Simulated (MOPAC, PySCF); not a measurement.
C$_{4}$H$_{8}$O, SMILES `CC(C)C=O` (C–C–C–O torsion 119°), neutral singlet in the gas phase. 

Z-matrix (Å, degrees):
```
C
H 1 1.0919
C 1 1.5091 2 107.07
O 3 1.2028 1 125.51 2 0.05
H 3 1.1146 4 120.35 1 -179.98
C 1 1.5331 2 109.87 3 -118.55
H 6 1.0909 1 111.45 2 55.95
H 6 1.0911 7 108.19 1 121.31
H 6 1.0930 7 108.16 8 116.40
C 1 1.5331 2 109.87 3 118.53
H 10 1.0909 1 111.45 2 -55.91
H 10 1.0911 11 108.19 1 -121.31
H 10 1.0930 11 108.16 12 -116.41
```
Charge 0, multiplicity 1.

All levels are single points at this geometry (B3LYP-D3(BJ)/def2-TZVP); Pople sets use spherical d functions. Orbital energies aren't observables, and empty levels follow the basis.

BP86/6-31G* in PySCF gives HOMO (eV) = -5.46.

### Question
Estimate the HOMO (eV) from each of these levels: B3LYP-D3(BJ)/def2-TZVP in PySCF; M06-2X/def2-TZVP in PySCF; PBE-D3(BJ)/def2-TZVP in PySCF; B3LYP/3-21G in PySCF; M06-2X/6-31G* in PySCF; PBE/6-31G* in PySCF; SVWN5/6-31G* in PySCF; HF/3-21G in PySCF; HF/6-31G* in PySCF; AM1 in MOPAC; PM3 in MOPAC; PM7 in MOPAC.

### Answer

```
level                            HOMO (eV)
-------------------------------  ---------
B3LYP-D3(BJ)/def2-TZVP in PySCF      -7.08
M06-2X/def2-TZVP in PySCF            -8.88
PBE-D3(BJ)/def2-TZVP in PySCF        -5.72
B3LYP/3-21G in PySCF                 -6.50
M06-2X/6-31G* in PySCF               -8.61
PBE/6-31G* in PySCF                  -5.32
SVWN5/6-31G* in PySCF                -5.43
HF/3-21G in PySCF                   -10.90
HF/6-31G* in PySCF                  -11.11
AM1 in MOPAC                        -10.42
PM3 in MOPAC                        -10.52
PM7 in MOPAC                        -10.04
```
